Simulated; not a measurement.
Reactions of `CB(N)O`.

Program: an electronic-structure code. Geometries: PBE0-D4/def2-TZVP. ΔE: electronic, gas phase. CBS: MP2 limit from def2 TZ/QZ plus the TZ coupled-cluster correction, frozen cores. Small cases extrapolate CCSD(T) itself. Functionals use def2-TZVPP. def2 core potentials past Kr. For Br, Ga, Ge, Te outer-core shells are correlated without core-valence functions, which leaves a few kJ/mol of doubt a bond. Scalar relativity is left out up to krypton. Each species was taken in one conformer, which may not be the lowest.

| reaction | CCSD(T)/CBS(def2) (kcal/mol) |
| --- | --- |
| `CB(N)O` + `C=N` → `C=NB(N)O` + CH₄ | ? |
| `CB(N)O` + `O[SiH3]` → `NB(O)O[SiH3]` + CH₄ | -28.4 |
| `CB(N)O` + `[F][Ga]([Br])[Br]` → `CB(N)F` + `[OH][Ga]([Br])[Br]` | ? |
| `CB(N)O` + `OB(O)Cl` → `CB(N)B(O)Cl` + `OO` | 142.4 |
| `CB(N)O` + PH₃ → `CB(N)P` + H₂O | 23.6 |
| `CB(N)O` + `C=C(Cl)[TeH]` → `NB(O)[TeH]` + `C=C(C)Cl` | -10.5 |
| `CB(N)O` + `FC[NH][ZnH]` → `NB(O)NCF` + `[CH3][ZnH]` | -8.1 |
| `CB(N)O` + HCl → `CB(N)Cl` + H₂O | 4.4 |
| `CB(N)O` + `COB(S)Br` → `CB(N)Br` + `COB(O)S` | ? |
| `CB(N)O` + `F[SiH2]C#[C][GeH3]` → `NB(O)[SiH2]F` + `CC#[C][GeH3]` | 20.6 |

**Question.** Fill in the missing values. (Estimate.)

**Answer.** The program gave: `CB(N)O` + `C=N` → `C=NB(N)O` + CH₄: -11.3 kcal/mol; `CB(N)O` + `[F][Ga]([Br])[Br]` → `CB(N)F` + `[OH][Ga]([Br])[Br]`: -1.8 kcal/mol; `CB(N)O` + `COB(S)Br` → `CB(N)Br` + `COB(O)S`: -4.4 kcal/mol.

Largest T1 diagnostic: 0.015, for `FC[NH][ZnH]`.

Extrapolated directly: `CB(N)O` + HCl → `CB(N)Cl` + H₂O.

Wall times of runs on species here (2 to 12 atoms): PBE0-D4/def2-TZVPP single point (29 runs), 0.2 to 10 s each; PBE0-D4/def2-TZVP vibrational analysis (25 runs), 0.8 s to 9 min each. They ran on 2 to 4 threads of various AMD EPYC, Arm Neoverse and Intel Xeon processors (where recorded). Some hosts were shared, and the program was a development build.
